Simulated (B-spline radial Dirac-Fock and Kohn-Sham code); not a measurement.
Photoemission from Lv at 1740 eV, detector at θ = 90°, φ = 0°

System: the free livermorium atom, 1s2 2s2 2p6 3s2 3p6 3d10 4s2 4p6 4d10 4f14 5s2 5p6 5d10 5f14 6s2 6p6 6d10 7s2 7p4 (predicted ground configuration). Calculated with a radial finite-basis atomic code, using Dirac-Hartree-Slater photoionisation with a Latter tail; cross sections with all multipoles, angular parameters from the dipole term and its interference with E2. Thresholds are orbital energies of the model. For linearly polarised light dσ/dΩ = σ/(4π) [1 + β P₂(cos θ) + (δ + γ cos²θ) sin θ cos φ], with θ from the polarisation vector and φ the angle between the beam and the projection of the electron momentum on the plane normal to the polarisation. The dipole factor is 1 + βP₂ and the non-dipole term is the rest of the bracket. Open shells are filled statistically over j.

```
subshell  threshold (eV)  σ (kb)      β      γ       δ  dipole factor  non-dipole term  dσ/dΩ (kb/sr)
   4f5/2          1231.8     638   0.45  -0.10  -0.021          0.775           -0.021           38.3
   4f7/2          1187.6     815   0.52  -0.12  -0.018          0.739           -0.018           46.7
      5s           953.0    11.2  -0.09   0.43   0.033          1.043           +0.033          0.959
   5p1/2           838.1    5.94   0.00   0.49   0.026          1.001           +0.026          0.486
   5p3/2           557.7    45.2   0.55   0.38   0.044          0.727           +0.044           2.78
   5d3/2           386.5    52.5   0.45   0.24   0.036          0.776           +0.036           3.39
   5d5/2           347.6    83.0   1.10   0.25   0.011          0.452           +0.011           3.06
   5f5/2           142.0    92.7   0.98  -0.03   0.015          0.510           +0.015           3.88
   5f7/2           133.0     118   1.03  -0.05   0.020          0.487           +0.020           4.75
      6s           198.6    3.37   0.18   0.64   0.020          0.911           +0.020          0.249
   6p1/2           154.0    1.73   0.15   1.02  -0.047          0.923           -0.047          0.121
   6p3/2           88.55    10.7   0.74   0.40   0.012          0.630           +0.012          0.547
   6d3/2           34.56    8.82   0.62   0.22   0.008          0.691           +0.008          0.490
   6d5/2           28.50    13.0   1.23   0.19  -0.002          0.386           -0.002          0.398
      7s           24.31   0.595   0.24   0.67   0.018          0.881           +0.018         0.0425
   7p1/2           13.20   0.159   0.21   1.08  -0.055          0.893           -0.055         0.0106
   7p3/2            5.92   0.622   0.77   0.40   0.008          0.616           +0.008         0.0309
```
